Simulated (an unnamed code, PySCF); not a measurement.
In(H)2(OEt) (C₂H₇InO), SMILES CC[O][InH2]. Atoms are numbered in the order given.

```xyz
11

In    -0.6330     0.7083     0.1717
H     -0.9677     0.0486     1.7289
H     -1.2116     2.0747    -0.6961
O      0.7127    -0.2180    -1.0070
C      1.4945    -1.3641    -0.8302
C      1.3212    -2.0848     0.5015
H      1.2750    -2.0787    -1.6507
H      2.5640    -1.0914    -0.9486
H      0.2800    -2.4226     0.6414
H      1.9726    -2.9726     0.5532
H      1.5799    -1.4277     1.3493
```
Charge 0, spin multiplicity 1.

Geometry: B3LYP-D3(BJ)/def2-SVP. The structure was generated by enumeration; whether it is a known compound was not checked. The def2 effective core potentials stand for the cores of In; spin–orbit coupling is left out. One conformer was computed; it need not be the lowest.

Two levels are set side by side: PBE-D3(BJ)/def2-SVP (unnamed code) and B3LYP-D3(BJ)/def2-SVP (unnamed code). Each level has its own optimised geometry; the coordinates shown are those of the second. Frequencies come from the Hessian of PySCF at each geometry. Differences are taken from unrounded values.

```csv
quantity,B3LYP-D3(BJ),PBE-D3(BJ),PBE-D3(BJ) minus B3LYP-D3(BJ)
mean bond length (Å),1.391,1.399,0.008
bond In1–O4 (Å),2.015,2.032,0.018
bond O4–C5 (Å),1.399,1.404,0.006
bond C5–C6 (Å),1.524,1.525,0.001
bond In1–H2 (Å),1.724,1.731,0.007
bond In1–H3 (Å),1.719,1.726,0.007
bond C5–H7 (Å),1.110,1.119,0.009
bond C5–H8 (Å),1.110,1.119,0.009
bond C6–H9 (Å),1.103,1.111,0.008
bond C6–H10 (Å),1.102,1.110,0.007
bond C6–H11 (Å),1.103,1.111,0.008
highest harmonic wavenumber (cm⁻¹),3103,3051,-52
mean harmonic wavenumber (cm⁻¹),1314,1278,-35
zero-point energy (kcal/mol),50.70,49.34,-1.36
```

GGA bonds tend to be longer and softer than those of functionals with exact exchange. Differences between two approximate levels are no errors against the true value.
